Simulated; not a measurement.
`C=[C](N)[AlH2]` + H₂O → `C=[C](O)[AlH2]` + NH₃ at 400 K and 1 bar (formal hydrolysis of a C–N bond).

Program: an electronic-structure code. Geometries: PBE0-D4/def2-TZVP. ΔE: electronic, gas phase. CBS: MP2 limit from def2 TZ/QZ plus the TZ coupled-cluster correction, frozen cores. This one scheme is used for every species. Each species was taken in one conformer, which may not be the lowest.

```tsv
species	CCSD(T)/CBS energy (Eh)	H − E (kJ/mol)	S (J/(mol·K))
`C=[C](N)[AlH2]`	-376.39051	219.2	349.9
H₂O	-76.37941	69.8	198.6
`C=[C](O)[AlH2]`	-396.25335	185.7	343.2
NH₃	-56.50880	104.2	203.1
```

H − E and S are ideal-gas, rigid-rotor, harmonic terms from PBE0-D4/def2-TZVP, for one conformer and one mirror image of each species. 1 Eh = 2625.50 kJ/mol, R = 8.31446 J/(mol·K).

Problem. By hand: ΔE, ΔH, ΔS and ΔG.

Solution. ΔE = (-396.25335) + (-56.50880) − (-376.39051) − (-76.37941) = 0.00777 Eh = 20.4 kJ/mol. Δ(H − E) = 185.7 + 104.2 − 219.2 − 69.8 = 0.9, so ΔH = 21.3 kJ/mol. ΔS = 343.2 + 203.1 − 349.9 − 198.6 = -2.2 J/(mol·K). ΔG = 21.3 − 400 × (-2.2)/1000 = 22.2 kJ/mol.

Problem. By hand: the equilibrium constant, and the temperature at which ΔG would vanish if ΔH and ΔS stayed fixed.

Solution. log₁₀ K = −ΔG/(RT ln 10) = -2.9. ΔH and −TΔS have one sign here, so there is no such temperature.

The number of gas molecules stays the same, so ΔS is small and ΔH decides. A doubt of 5 kJ/mol in ΔE shifts log₁₀ K by 0.7 here. Other conformers and mirror images would add mixing entropy, several J/(mol·K) or more a flexible species. These are equilibria of isolated gas molecules and say nothing of rates. Largest T1 diagnostic: 0.013 (customary marks: 0.02 for closed shells, 0.045 for open ones).

ΔS is within the doubt of such terms, so its sign, and with it that verdict, could turn.

Wall times of runs on species here (3 to 10 atoms): PBE0-D4/def2-TZVP relaxation (4 runs), 0.8 to 33 s each; PBE0-D4/def2-TZVP vibrational analysis (4 runs), 0.8 s to 2.6 min each. They ran on 2 threads of various AMD EPYC and Arm Neoverse processors (where recorded). Some hosts were shared with other jobs. The program was a development build.
